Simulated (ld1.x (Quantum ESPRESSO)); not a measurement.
## protactinium: one change to a TM potential, before and after

| Property | Result |
| --- | --- |
| Element | Pa (Z = 91) |
| Generator | ld1.x (Quantum ESPRESSO) 7.5 |
| Type | norm-conserving Troullier–Martins (Kleinman–Bylander form) |
| Functional | BLYP |
| Relativity | scalar-relativistic |
| Frozen core | [Xe] 4f14 5d10 6s2 |
| Valence charge | 11 |
| Reference configuration | 5f2 6p6 6d1 7s2 7p0 |
| Partial waves | 6p (bound): rc 2.25 bohr; 6d (bound): rc 2.80 bohr; 5f (bound): rc 2.00 bohr; 7s (bound): rc 3.70 bohr |
| Local potential | the s channel |
| Core correction | Bessel-smoothed model core inside 0.90 bohr |

Change: wave 7s (bound): rc 3.70 bohr becomes 7s (bound): rc 4.82 bohr.

Cutoffs: the cutoffs (Ry, on a coarse ladder) from which the occupation-weighted sum of valence levels, in a spherical-Bessel basis at the reference potential, stays within 10 and 1 mRy of its value at 400 Ry; they do not see the model core or the augmentation charge, which bear on the density cutoff. Errors are all-electron minus pseudo energies relative to the spin-unpolarised reference configuration.

What does the change do?

The potential gets neither clearly harder nor softer (70 Ry and 80 Ry → 70 Ry and 80 Ry); of the 7 tests that both files solve, the error grows in 3 and shrinks in 2 by more than 15 % and 0.3 meV (median size 41.5 → 177.8 meV); neither file shows a bound ghost.

| quantity | base | changed |
| --- | --- | --- |
| cutoff, loose | 70 Ry | 70 Ry |
| cutoff, tight | 80 Ry | 80 Ry |
| bound ghosts | none | none |
| error for 5f2 6p6 6d1 7s1 7p0, meV [ΔE 6.50 eV] | -6.7 | -5.9 |
| error for 5f2 6p6 6d1 7s0 7p0, meV [ΔE 18.38 eV] | -30 | -64 |
| error for 5f2 6p6 6d0 7s0 7p0, meV [ΔE 36.23 eV] | -42 | -178 |
| error for 5f1 6p6 6d0 7s0 7p0, meV [ΔE 67.05 eV] | -188 | -612 |
| error for 5f3 6p6 6d1 7s0 7p0, meV [ΔE 8.78 eV] | -429 | -314 |
| error for 5f2 6p6 6d2 7s0 7p0, meV [ΔE 8.00 eV] | -34 | -14 |
| error for 5f2 6p6 6d1 7s0 7p1, meV [ΔE 10.41 eV] | -509 | -512 |

Timing: of two timed runs behind this, the shorter needed 2.8 s of wall time and the longer 2.9 s, on one thread (processor not recorded).
